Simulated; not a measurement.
Breaking the Ga1–H2 bond in GaH (multiplicity 1 held). Energies count from the point at 1.689 Å.


Restricted levels (R-, RO-) in cc, def2 and unpolarised 6-31G sets keep to the state of the molecule at rest. Active spaces are followed from rest. Full CI gives the lowest state of the spin. Curves can end on different states.

Correlated levels freeze the cores. Filled d and f shells under p-block atoms count as core.

Codes used: the program with Gaussian orbitals. Each number belongs to the level named beside it.

R-PBE/cc-pVTZ gives 85.47 kcal/mol for the energy at R = 6.756 Å.

Question: Where do these levels fall relative to PBE: R-r2SCAN/cc-pVTZ, R-wB97X-V/cc-pVTZ, R-MP2/cc-pVTZ, R-CCSD(T)/cc-pVTZ, SC-NEVPT2 on CASSCF(4,5)/cc-pVTZ, FIC-MRCISD+Q on CASSCF(4,5)/cc-pVTZ, FCI/cc-pVTZ.

Answer: R-r2SCAN/cc-pVTZ 7.69; R-wB97X-V/cc-pVTZ 40.74; R-MP2/cc-pVTZ 7.28; R-CCSD(T)/cc-pVTZ -40.46; SC-NEVPT2 on CASSCF(4,5)/cc-pVTZ -21.11; FIC-MRCISD+Q on CASSCF(4,5)/cc-pVTZ -18.24; FCI/cc-pVTZ -17.77 kcal/mol. 3 of 7 lie above PBE; the widest gap is to R-wB97X-V/cc-pVTZ. R-CCSD(T) falls far below full CI here because restricted coupled cluster breaks down at this stretch: its value is a failure of the method, not the bond's true energy.

Doubts at one or more of the structures used: a restricted determinant that unrestricted orbitals would lower (R-PBE/cc-pVTZ, R-r2SCAN/cc-pVTZ, R-wB97X-V/cc-pVTZ, R-MP2/cc-pVTZ, R-CCSD(T)/cc-pVTZ); other coupled-cluster roots lie near (R-CCSD(T)/cc-pVTZ); T1 above 0.05 (R-CCSD(T)/cc-pVTZ).
